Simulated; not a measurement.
Results of a calculation; reference values are marked as such.
Correlation energies from several functionals, in hartree. Species: Te50+ [He]; Fm98+ [He]; C2+ [He] 2s2; B2+ [He] 2s1. Level of theory: non-relativistic Kohn-Sham, exchange-only B88, spin-polarised, spherical densities, point nucleus (a radial shooting solver on a logarithmic mesh with Libxc functionals). Every spin shell is full or empty, so the densities are truly spherical. Functionals are evaluated on that one density, not self-consistently.

\begin{tabular}{lrrrr}
functional & Te50+ & Fm98+ & C2+ & B2+ \\ \hline
PW92 & -0.29944 & -0.33919 & -0.27389 & -0.18947 \\
PZ & -0.30104 & -0.34123 & -0.27364 & -0.18865 \\
Wigner & -0.11215 & -0.11247 & -0.19948 & -0.11099 \\
Chachiyo & -0.29862 & -0.33884 & -0.26805 & -0.18593 \\
PBE & -0.048201 & -0.048131 & -0.095721 & -0.055328 \\
PBEsol & -0.063108 & -0.063119 & -0.11789 & -0.071064 \\
LYP & -0.050149 & -0.050844 & -0.11464 & -0.067107 \\
P86 & -0.25333 & -0.32310 & -0.10765 & -0.057585 \\
PW91 & -0.076383 & -0.082760 & -0.10852 & -0.065100 \\
AM05 & -0.26082 & -0.29534 & -0.24019 & -0.16574 \\
TPSS & -0.049233 & -0.049189 & -0.097504 & -0.053528 \\
revTPSS & -0.050985 & -0.050903 & -0.10252 & -0.056287 \\
SCAN & -0.045782 & -0.046079 & -0.096161 & -0.052881 \\
Tao-Mo & -0.033588 & -0.033564 & -0.074297 & -0.038341 \\
\end{tabular}

Time and hardware: 4 timed runs behind this needed 0.06 to 0.08 s of wall time each, on one thread (processor not recorded).
